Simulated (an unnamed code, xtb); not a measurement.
CH8GeSSi: which of two isomers lies lower

We compare X, `C[SiH2][GeH2][SH]`, a singlet, with Y, `[CH3][GeH2][SiH2]S`, a singlet. Both are isolated molecules in the gas phase, relaxed with B3LYP/def2-SVP, each in the lowest conformer that the search found.

Problem. Estimate which is lower in electronic energy at CCSD(T)/def2-SVP + ΔMP2/def2-TZVPP, and by roughly how much.

Solution. Too close to call at this level: CCSD(T)/def2-SVP + ΔMP2/def2-TZVPP gives E(Y) − E(X) = +0.42 kcal/mol.

How the difference moves with the method:

| level | geometry | E(Y) − E(X) (kcal/mol) | departure from the last row (kcal/mol) | job, with rough time for the two |
| --- | --- | --- | --- | --- |
| GFN2-xTB | GFN2-xTB | +3.54 | +3.12 | optimisation |
| HF/STO-3G | GFN2-xTB | +2.08 | +1.67 | single point, 0.88 s |
| r2SCAN-D4/def2-SVP | GFN2-xTB | +2.06 | +1.64 | single point, 5 s |
| B3LYP/def2-SVP | B3LYP/def2-SVP | +1.80 | +1.39 | optimisation, 85 s |
| HF/def2-SVP | B3LYP/def2-SVP | +1.79 | +1.37 | part of the CCSD(T) run |
| MP2/def2-SVP | B3LYP/def2-SVP | +0.96 | +0.55 | part of the CCSD(T) run |
| CCSD(T)/def2-SVP | B3LYP/def2-SVP | +1.19 | +0.77 | single point |
| CCSD(T)/def2-SVP + ΔMP2/def2-TZVPP | B3LYP/def2-SVP | +0.42 |  | single point, 51 s |

As drawn, Y has 1 C–Ge, 1 S–Si in place of 1 C–Si, 1 Ge–S.

The largest departure from CCSD(T)/def2-SVP + ΔMP2/def2-TZVPP is that of GFN2-xTB, 3.12 kcal/mol. The last row adds to CCSD(T) the change of the MP2 difference between the two basis sets, here −0.77 kcal/mol.

With thermal terms from frequencies at re-optimised GFN2-xTB minima (ideal gas, soft modes damped towards free rotors, one conformer each, 298.15 K, 1 atm): on the last row, ΔE + ΔZPE = +0.69, ΔH = +0.63, ΔG = +0.78 kcal/mol.

The correlated steps freeze 20 core orbitals; the filled d shell of Ge is correlated, in a basis made for valence electrons. Programs: unnamed code, xtb 6.7.1; the last row on 2 threads of Intel(R) Xeon(R) Platinum 8259CL CPU @ 2.50GHz (Skylake/Cascade Lake) on a shared host.
